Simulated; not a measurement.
A nudged elastic band was laid between two geometries of C$_{2}$H$_{5}$GaOS (10 atoms, charge 0, multiplicity 1).

These are results of an electronic-structure code, RKS PBE-D4/def2-SVP, not measurements.

```yaml
movable_images: 9
climbing_image: yes
spring: 5.0 eV/Å²
optimiser: quadratic models (default)
start_path: through a guess of the saddle point
force_threshold: 0.05 eV/Å
iteration_limit: 60
end_points: relaxed
```

First end point:

```xyz
10
Properties=species:S:1:pos:R:3
O 0.182 0.801 1.051
C 0.385 -0.418 1.062
C 0.183 -1.316 -0.105
S -0.410 -0.544 -1.640
Ga -0.501 1.628 -0.783
H 0.748 -0.883 2.014
H 1.157 -1.844 -0.256
H -0.505 -2.124 0.245
H -1.945 2.138 -0.398
H 0.705 2.563 -1.191
```

Last end point:

```xyz
10
Properties=species:S:1:pos:R:3
O 0.263 0.393 1.100
C 0.480 -0.928 1.103
C 0.177 -1.490 -0.219
S -0.426 -0.513 -1.674
Ga -0.463 1.553 -0.698
H 0.468 0.770 1.982
H 1.110 -2.041 -0.496
H -0.539 -2.320 -0.002
H -1.853 2.078 -0.154
H 0.782 2.499 -0.942
```

(1) Which bonds break or form, and what moves?

(2) Give the energies along the band, and the barrier.

(3) What is the geometry of the highest image?

## Answers

(1) Bonds broken: C2–H6. Bonds formed: O1–H6.

(2) It converged. The highest image is number 6 of 0 to 10, 3.51 eV above the first end and 0.93 eV above the last; the last end lies 2.58 eV above the first. A vibrational analysis at the climbing image gives 2 clearly imaginary modes (1700i, 70i cm⁻¹): a point of higher order, so a lower path passes nearby. The orbitals stay closed-shell, which can raise the energy where a bond breaks towards radicals; this wasn't checked here.

```json
{"image": "0", "path coordinate (Å)": "0.00", "energy (eV)": "0.00", "C2–H6 (Å)": "1.12", "O1–H6 (Å)": "2.02"}
{"image": "1", "path coordinate (Å)": "0.22", "energy (eV)": "0.08", "C2–H6 (Å)": "1.12", "O1–H6 (Å)": "1.97"}
{"image": "2", "path coordinate (Å)": "0.45", "energy (eV)": "0.34", "C2–H6 (Å)": "1.12", "O1–H6 (Å)": "1.88"}
{"image": "3", "path coordinate (Å)": "0.67", "energy (eV)": "0.87", "C2–H6 (Å)": "1.12", "O1–H6 (Å)": "1.75"}
{"image": "4", "path coordinate (Å)": "0.89", "energy (eV)": "1.79", "C2–H6 (Å)": "1.14", "O1–H6 (Å)": "1.56"}
{"image": "5", "path coordinate (Å)": "1.12", "energy (eV)": "2.95", "C2–H6 (Å)": "1.21", "O1–H6 (Å)": "1.35"}
{"image": "6", "path coordinate (Å)": "1.34", "energy (eV)": "3.51", "C2–H6 (Å)": "1.35", "O1–H6 (Å)": "1.14"}
{"image": "7", "path coordinate (Å)": "1.56", "energy (eV)": "3.19", "C2–H6 (Å)": "1.54", "O1–H6 (Å)": "1.01"}
{"image": "8", "path coordinate (Å)": "1.77", "energy (eV)": "2.78", "C2–H6 (Å)": "1.73", "O1–H6 (Å)": "0.98"}
{"image": "9", "path coordinate (Å)": "1.99", "energy (eV)": "2.61", "C2–H6 (Å)": "1.87", "O1–H6 (Å)": "0.98"}
{"image": "10", "path coordinate (Å)": "2.20", "energy (eV)": "2.58", "C2–H6 (Å)": "1.91", "O1–H6 (Å)": "0.98"}
```

(3) 
```xyz
10
Properties=species:S:1:pos:R:3:forces:R:3
O 0.232 0.564 1.089 0.00 0.00 0.00
C 0.445 -0.756 1.075 0.00 0.01 0.01
C 0.182 -1.458 -0.188 0.00 0.00 -0.01
S -0.416 -0.506 -1.639 0.00 0.00 0.00
Ga -0.481 1.617 -0.722 0.00 0.00 0.00
H 0.601 0.131 2.079 0.00 0.00 0.00
H 1.130 -1.998 -0.427 0.00 0.00 0.00
H -0.530 -2.279 0.072 0.00 0.00 0.00
H -1.906 2.130 -0.274 0.00 0.00 0.00
H 0.743 2.555 -1.065 0.00 0.00 0.00
```

The run took 80 s on 2 threads of Intel(R) Xeon(R) 6975P-C (Granite Rapids) (shared host), peak memory 0.19 GiB.
